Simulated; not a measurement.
Relaxations of different proposals for one formula. Ta(O)F2, drawn as [O]=[Ta]([F])[F]. Multiplicity 2 throughout.

Atoms are numbered as in this geometry, which each start damages in one way:

```xyz
4

Ta    -0.0278     0.0087     0.0067
O      1.5754    -0.5327    -0.3327
F     -0.6830    -0.4067     1.6558
F     -0.8646     0.9307    -1.3298
```
Charge 0, spin multiplicity 2.

Method: PBE0/def2-TZVP with def2 ECPs, unrestricted as run.

```
                               start  first stationary point  final structure  point group  ΔE (kcal/mol)
-  ---------------------------------  ----------------------  ---------------  -----------  -------------
A  positions of Ta1 and O2 exchanged       very flat minimum       same bonds          C2v            0.0
B     bond Ta1-F4 stretched by 0.5 A       very flat minimum       same bonds          C2v            0.0
C     all coordinates scaled by 1.25       very flat minimum       same bonds          C2v            0.0
D     all coordinates scaled by 0.88       very flat minimum       same bonds          C2v            0.0
```

ΔE is the electronic energy of the final structure above the lowest one found. Bonds are judged by distance (1.2 times the sum of covalent radii, 1.32 for bridging hydrogen, 1.5 where pieces are held stiffly; atoms across a flat four-ring of two O, N, S or halogen bridges, and doubly bridged s-block atoms, are not joined). A few starts can't show that the lowest structure is among them.
Spin–orbit coupling is left out, which matters for heavy atoms. The multiplicity was held at 2; other spin states were not compared, and one may lie lower.
